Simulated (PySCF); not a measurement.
Species: CH₁₀OSi₃.
Atom-mapped SMILES: `[SiH3:1][CH2:2][SiH2:3][O:4][SiH3:5]` (hydrogens: H6, H7, H8 on Si1; H9, H10 on C2; H11, H12 on Si3; H13, H14, H15 on Si5)

Cartesian coordinates in Å at the GFN2-xTB level; atoms count from 1:
```xyz
15
CH10OSi3 angstrom
Si    -2.8917   -0.2263   -0.1868
C     -1.1353    0.4750   -0.0761
Si     0.2313   -0.7619   -0.5122
O      1.6681   -0.0346   -0.3232
Si     3.1641    0.5471   -0.1493
H     -3.8584    0.8280    0.1400
H     -3.0577   -1.3295    0.7618
H     -3.1602   -0.7116   -1.5421
H     -0.9703    0.8543    0.9334
H     -1.0586    1.3402   -0.7361
H      0.1649   -1.1673   -1.9168
H      0.2345   -1.9143    0.3901
H      3.9088   -0.4113    0.6659
H      3.7328    0.6772   -1.4895
H      3.0233    1.8431    0.5135
```

Computed, not measured: TDDFT PBE0/def2-SVPD, vertical, gas phase, core orbitals frozen in the response in PySCF.

Transition dipole moments from the ground state, in atomic units and in the frame of the coordinates above (overall signs are arbitrary), for the states with f of 0.002 or more among the lowest 6:

| state | E (eV) | μx | μy | μz |
| --- | --- | --- | --- | --- |
| S1 | 6.924 | 0.186 | -0.021 | -0.003 |
| S2 | 7.052 | -0.004 | -0.048 | 0.153 |
| S3 | 7.484 | 0.410 | 0.137 | 0.043 |
| S4 | 7.788 | -0.052 | -0.046 | 0.209 |
| S5 | 7.801 | 0.363 | -0.192 | -0.049 |
| S6 | 8.060 | 0.004 | 0.043 | -0.196 |

Work out the oscillator strengths.

f = (2/3) ΔE |μ|² with ΔE in hartree (27.2114 eV).

```
state  |μ|² (au)  |μ| (D)      f
   S1      0.035     0.48  0.006
   S2      0.026     0.41  0.004
   S3      0.189     1.11  0.035
   S4      0.049     0.56  0.009
   S5      0.171     1.05  0.033
   S6      0.040     0.51  0.008
```

What angle do the transition dipoles of S3 and S5 make?

|cos θ| = |μa·μb| / (|μa| |μb|) = 0.67, so θ ≈ 48° (taken between 0 and 90°, since the signs are arbitrary).

What peak molar absorption coefficient would the strongest computed level give as a lone Gaussian band 0.4 eV wide at half height?

ε(max) = 2.175×10⁸ f / FWHM, with the width in cm⁻¹. S3: 2.175×10⁸ × 0.0347 / 3226 ≈ 2300 L mol⁻¹ cm⁻¹.

The run took 28 s wall (grids of density and orbitals included) on an Arm Neoverse V1 with one thread (shared host), and the process peaked at 0.82 GiB of memory.

One conformer stands for the species.
